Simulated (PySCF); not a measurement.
## Substituent effects on chemical shifts

Parent skeleton `[CH:1]1=[CH:2][CH:3]2[CH:4]=[CH:5][CH:6]12`; one hydrogen on atom 1 is replaced by X. Hydrogens on one atom are averaged.

- structure optimised with GFN2-xTB
- shieldings: GIAO PBE0/pcSseg-1
- code: PySCF
- no solvent, one averaged value for each set of equivalent atoms, non-relativistic Hamiltonian, single conformer

Shifts are taken against calculated references (same method and geometry level): ¹³C (σref 186.93), ¹H (σref 31.72) against TMS.

Parent (X = H): C1 154.5, C2 154.5, C3 53.9, C4 154.5, C5 154.5, C6 53.9, H(C2) 6.98, H(C3) 4.06, H(C4) 6.98 ppm. Effects are Δδ = δ(X) − δ(H), positive for deshielding.

(1) Give Δδ (ppm) for X = CH=NMe, 2-furyl, COOH.

(2) Which position responds most, and to which substituents?

Results:

(1) 
| X | SMILES | C1 | C2 | C3 | C4 | C5 | C6 | H(C2) | H(C3) | H(C4) |
| --- | --- | --- | --- | --- | --- | --- | --- | --- | --- | --- |
| CH=NMe | C/N=C\C1=C[C@@H]2C=C[C@H]12 | -0.6 | +4.1 | -2.3 | -0.6 | +0.1 | -0.5 | -0.04 | -0.03 | -0.04 |
| 2-furyl | C1=C[C@@H]2C(c3ccco3)=C[C@H]12 | -1.6 | -15.3 | -3.2 | +0.6 | -2.2 | -2.1 | -0.16 | -0.02 | -0.04 |
| COOH | O=C(O)C1=C[C@@H]2C=C[C@H]12 | +0.7 | +15.3 | -4.3 | -2.5 | +1.1 | -0.4 | +0.94 | -0.10 | -0.12 |

(2) C2: from -15.3 ppm with 2-furyl to +15.3 ppm with COOH.

Timing: 4 timed runs behind this (PBE0/pcSseg-1 NMR shielding; inputs of 12 to 19 atoms) took 11 s to 1.9 min of wall time each, on one thread of various AMD EPYC, Arm Neoverse and Intel Xeon processors (where recorded). Some hosts were shared with other jobs.
